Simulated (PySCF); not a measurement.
## InMe2(k2-BH4): shieldings with and without spin–orbit coupling

Geometry:
| atom | x (Å) | y (Å) | z (Å) |
| --- | --- | --- | --- |
| In1 | 0.252 | -0.204 | 0.167 |
| C2 | -0.343 | -0.669 | 2.176 |
| H3 | -0.338 | -1.756 | 2.338 |
| H4 | -1.354 | -0.279 | 2.353 |
| H5 | 0.353 | -0.208 | 2.893 |
| C6 | 1.920 | -0.554 | -1.137 |
| H7 | 1.709 | -0.110 | -2.120 |
| H8 | 2.096 | -1.633 | -1.255 |
| H9 | 2.830 | -0.097 | -0.721 |
| B10 | -1.459 | 1.117 | -0.951 |
| H11 | -2.479 | 1.416 | -0.365 |
| H12 | -1.300 | 1.479 | -2.097 |
| H13 | -1.414 | -0.167 | -0.966 |
| H14 | -0.490 | 1.619 | -0.272 |

[PySCF 2.14 with density-fitted X2C routines: GIAO shieldings; PBE0/pcSseg-1 (x2c-TZVPall-2c with s functions decontracted on In), gas phase, finite nuclei, structure from PBE0-D3(BJ)/def2-SVP]

Equivalent atoms are averaged.

Isotropic shieldings, SFX2C-1e:
| atoms | σ (ppm) |
| --- | --- |
| In1 | 2522 |
| C2/C6 | 190.0 |
| B10 | 129.1 |
| H3/H4/H5/H7/H8/H9 | 30.90 |
| H11/H12 | 29.02 |
| H13/H14 | 31.08 |

Question: What does spin–orbit coupling add to each value?

Answer: 
```
            atoms  place against the nearest atom past Zn  spin change  σ, full (ppm)
              In1                                  itself         +787           3309
            C2/C6                                  bonded         -5.2          184.8
              B10                                  bonded         +1.3          130.4
H3/H4/H5/H7/H8/H9                            2 bonds away        -0.05          30.85
          H11/H12                            2 bonds away        -0.64          28.38
          H13/H14                                  bonded        -0.91          30.18
```

Spin change: spin–orbit X2C less spin-free X2C; at a heavy nucleus it also holds the spin-dependent field terms, which shield all compounds of the element alike (a few ppm at F already). Among H and C the largest spin change is at C2/C6 (bonded): deshielded by 5.2 ppm, so its chemical shift rises against a spin-free estimate.

Question: How much does spin–orbit coupling lower the total energy, and what happens to the HOMO–LUMO gap?

Answer: With screened-nuclear spin–orbit coupling the energy falls by 19.7 eV, nearly all of it in the cores of the heavy atoms; the gap stays at 6.92 eV.

Of two timed runs behind this (inputs of 14 atoms), the shorter took 33 s of wall time and the longer 98 s, on one thread of Arm Neoverse V2. The hosts were shared with other jobs.
